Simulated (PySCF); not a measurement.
BrZn (SMILES [Zn][Br]), doublet, at a GFN2-xTB geometry (such geometries of metal compounds can be far from the true shape) (the spin is typed, not shown lowest); HF/6-31G*, IEF-PCM(water) run with PySCF.

Here is a job for PySCF.
```python
from pyscf import gto, scf, solvent

mol = gto.Mole()
mol.atom = '''
    Zn   -0.00000000   -0.00000000   -1.31529866
    Br    0.00000000    0.00000000    1.12739885
'''
mol.basis = '6-31g*'
mol.spin = 1
mol.verbose = 4
mol.build()

mf = scf.UHF(mol)
mf = mf.PCM()
mf.with_solvent.method = 'IEF-PCM'
mf.with_solvent.eps = 78.3553
mf.with_solvent.vdw_scale = 1.4
mf.kernel()
```

Write the output that PySCF gives for this input, abridged.


```
PySCF version 2.14.0

[INPUT] verbose = 4
[INPUT] num. atoms = 2
[INPUT] num. electrons = 65
[INPUT] charge = 0
[INPUT] spin (= nelec alpha-beta = 2S) = 1
[INPUT] symmetry False subgroup None
[INPUT] Mole.unit = angstrom
[INPUT] Symbol           X                Y                Z      unit          X                Y                Z       unit  Magmom
[INPUT]  1 Zn     0.000000000000   0.000000000000  -1.315298660000 AA    0.000000000000   0.000000000000  -2.485554239407 Bohr   0.0
[INPUT]  2 Br     0.000000000000   0.000000000000   1.127398850000 AA    0.000000000000   0.000000000000   2.130475059650 Bohr   0.0

nuclear repulsion = 227.468226905426
number of shells = 24
number of NR pGTOs = 192
number of NR cGTOs = 66
basis = 6-31g*
ecp = {}

******** <class 'pyscf.solvent._attach_solvent.PCMUHF'> ********
method = PCMUHF
initial guess = minao
damping factor = 0
level_shift factor = 0
DIIS = <class 'pyscf.scf.diis.CDIIS'>
diis_start_cycle = 1
diis_space = 8
diis_damp = 0
SCF conv_tol = 1e-09
SCF conv_tol_grad = None
SCF max_cycles = 50
direct_scf = True
direct_scf_tol = 1e-13
number electrons alpha = 33  beta = 32
******** <class 'pyscf.solvent.pcm.PCM'> (In testing) ********

WARN: PCM is an experimental feature. It is still in testing.
Features and APIs may be changed in the future.

lebedev_order = 29 (302 grids per sphere)
eps = 78.3553
frozen = False
Set gradient conv threshold to 3.16228e-05
PCM E_diel = -0.00171048925826079
Solvent Energy = -0.00171048925826079
init E= -4348.10148244353

PCM E_diel = -0.0300702667939288
Solvent Energy = -0.0300702667939288
cycle= 1 E= -4349.62653446701  delta_E= -1.53  |g|= 0.144  |ddm|= 0.962
PCM E_diel = -0.0247757402909472
Solvent Energy = -0.0247757402909472
cycle= 2 E= -4349.64682337674  delta_E= -0.0203  |g|= 0.0756  |ddm|= 0.338
PCM E_diel = -0.0253971813333048
Solvent Energy = -0.0253971813333048
cycle= 3 E= -4349.65050057978  delta_E= -0.00368  |g|= 0.0263  |ddm|= 0.106
PCM E_diel = -0.0253791699189296
Solvent Energy = -0.0253791699189296
cycle= 4 E= -4349.65225749411  delta_E= -0.00176  |g|= 0.0137  |ddm|= 0.0949
PCM E_diel = -0.0251720517120851
Solvent Energy = -0.0251720517120851
cycle= 5 E= -4349.65290771465  delta_E= -0.00065  |g|= 0.00669  |ddm|= 0.0786
PCM E_diel = -0.0251717463170982
Solvent Energy = -0.0251717463170982
cycle= 6 E= -4349.65300706847  delta_E= -9.94e-05  |g|= 0.00318  |ddm|= 0.0296
PCM E_diel = -0.0251542283577158
Solvent Energy = -0.0251542283577158
cycle= 7 E= -4349.65303326576  delta_E= -2.62e-05  |g|= 0.000825  |ddm|= 0.018
PCM E_diel = -0.0251416381249938
Solvent Energy = -0.0251416381249938
cycle= 8 E= -4349.65303547443  delta_E= -2.21e-06  |g|= 0.000196  |ddm|= 0.00551
PCM E_diel = -0.0251483342495952
Solvent Energy = -0.0251483342495952
cycle= 9 E= -4349.6530355735  delta_E= -9.91e-08  |g|= 5.46e-05  |ddm|= 0.00107
PCM E_diel = -0.0251521300955725
Solvent Energy = -0.0251521300955725
cycle= 10 E= -4349.65303558317  delta_E= -9.67e-09  |g|= 2.06e-05  |ddm|= 0.000256
PCM E_diel = -0.0251547844677594
Solvent Energy = -0.0251547844677594
cycle= 11 E= -4349.65303558482  delta_E= -1.65e-09  |g|= 5.33e-06  |ddm|= 0.000143
PCM E_diel = -0.0251552758116894
Solvent Energy = -0.0251552758116894
cycle= 12 E= -4349.6530355849  delta_E= -8e-11  |g|= 1.3e-06  |ddm|= 3.17e-05
PCM E_diel = -0.0251553292685782
Solvent Energy = -0.0251553292685782
Extra cycle  E= -4349.6530355849  delta_E= -4.55e-12  |g|= 6.6e-07  |ddm|= 4.17e-06
converged SCF energy = -4349.6530355849  <S^2> = 0.75256304  2S+1 = 2.0025614
```
